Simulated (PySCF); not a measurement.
## Computed vibrations of [Tm(NCS)2]+

[Tm(NCS)2]+ (singlet in the valence; each metal's 4f electrons, 12 of them, lie in its core potential, out of spins and levels). PySCF 2.14.0, RKS PBE0, Tm lcecp-1-SVP with ECP58, N def2-SVP, C def2-SVP, S def2-SVP; non-relativistic Hamiltonian with scalar-relativistic core potentials where named; density fitting; no spin-orbit coupling. Central differences of gradients.

```xyz
7

Tm    0.0000    0.0000   -0.9262
N     1.7043    0.0000    0.1991
C     2.6335    0.0000    0.9917
S     3.8252    0.0000    1.9876
N    -1.7043    0.0000    0.1991
C    -2.6335    0.0000    0.9917
S    -3.8252    0.0000    1.9876
```

Run from Python with OMP_NUM_THREADS=2. Where DIIS fails, smearing, a level shift and second-order steps follow.
It took 100 s on 2 threads of Intel(R) Xeon(R) Platinum 8488C (Sapphire Rapids), with other jobs on the host.

Q: What are the harmonic wavenumbers and infrared intensities?

A: Modes are labelled in C2v; negative numbers are unstable modes, those under 60 cm⁻¹ near the noise; a finer grid moves soft modes by up to 10 cm⁻¹.
```tsv
cm⁻¹	km/mol	symmetry
26	0.2	a1
104	5.5	b2
108	0.0	a2
126	38.5	b1
166	19.8	a1
326	21.7	a1
331	181.6	b2
528	13.8	b2
532	16.8	a1
534	0.0	a2
538	25.2	b1
1051	130.4	b2
1058	11.3	a1
2008	3503.2	b2
2060	942.1	a1
```

Q: Is this a minimum?

A: Yes, within the noise of the softest modes. Ideal gas at 298.15 K and 1 bar: S = 413.8 J/(mol K), Cp = 109.8 J/(mol K), H − H(0 K) = 23.8 kJ/mol (rigid rotor, harmonic modes, spin degeneracy alone, that of the 4f electrons in the core included; the modes under 60 cm⁻¹ make these uncertain).

An lcecp potential fixes the number of 4f electrons, so in runs with it no electron can move into or out of that shell.
